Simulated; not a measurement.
Ti, 22 electrons, occupied as [Ar] 3d2 4s2. All-electron calculation, Dirac Kohn-Sham, exchange-only LDA, spin-unpolarised, spherical densities, point nucleus; open shells fill j = l - 1/2 first. Program: a radial shooting solver on a logarithmic mesh with Libxc functionals.

Radial electron density D(r) = 4 pi r^2 rho(r):

| r (bohr) | D(r) (e/bohr) |
|---|---|
| 0.003039 | 0.7790 |
| 0.003509 | 1.014 |
| 0.00402 | 1.297 |
| 0.004643 | 1.676 |
| 0.005362 | 2.158 |
| 0.006193 | 2.765 |
| 0.007152 | 3.523 |
| 0.00826 | 4.459 |
| 0.009463 | 5.532 |
| 0.01093 | 6.893 |
| 0.01262 | 8.505 |
| 0.01458 | 10.37 |
| 0.01683 | 12.49 |
| 0.01944 | 14.81 |
| 0.02227 | 17.13 |
| 0.02572 | 19.60 |
| 0.02971 | 21.93 |
| 0.03431 | 23.92 |
| 0.03962 | 25.37 |
| 0.04576 | 26.09 |
| 0.05285 | 25.96 |
| 0.06054 | 25.08 |
| 0.06992 | 23.54 |
| 0.08075 | 21.76 |
| 0.09326 | 20.25 |
| 0.1077 | 19.56 |
| 0.1244 | 20.08 |
| 0.1425 | 21.70 |
| 0.1646 | 24.17 |
| 0.1901 | 26.60 |
| 0.2195 | 27.91 |
| 0.2535 | 27.26 |
| 0.2928 | 24.38 |
| 0.3354 | 20.07 |
| 0.3874 | 14.99 |
| 0.4474 | 10.76 |
| 0.5167 | 8.401 |
| 0.5967 | 8.054 |
| 0.6891 | 8.976 |
| 0.7895 | 9.947 |
| 0.9118 | 10.14 |
| 1.053 | 9.148 |
| 1.216 | 7.275 |
| 1.404 | 5.162 |
| 1.622 | 3.368 |
| 1.873 | 2.153 |
| 2.146 | 1.502 |
| 2.478 | 1.155 |
| 2.862 | 0.9623 |
| 3.306 | 0.7949 |
| 3.818 | 0.6099 |
| 4.409 | 0.4194 |
| 5.051 | 0.2613 |
| 5.833 | 0.1374 |
| 6.737 | 0.06140 |
| 7.78 | 0.02294 |
| 8.985 | 0.007029 |
| 10.38 | 0.001729 |
| 11.89 | 0.0003674 |

D(r) has 3 maxima, at r = 0.0480, 0.227, 0.869 bohr, and minima at 0.109, 0.569 bohr, inside which lie 2.15, 10.43 electrons.

The calculation behind this needed 0.09 s of wall time on one thread (processor not recorded).
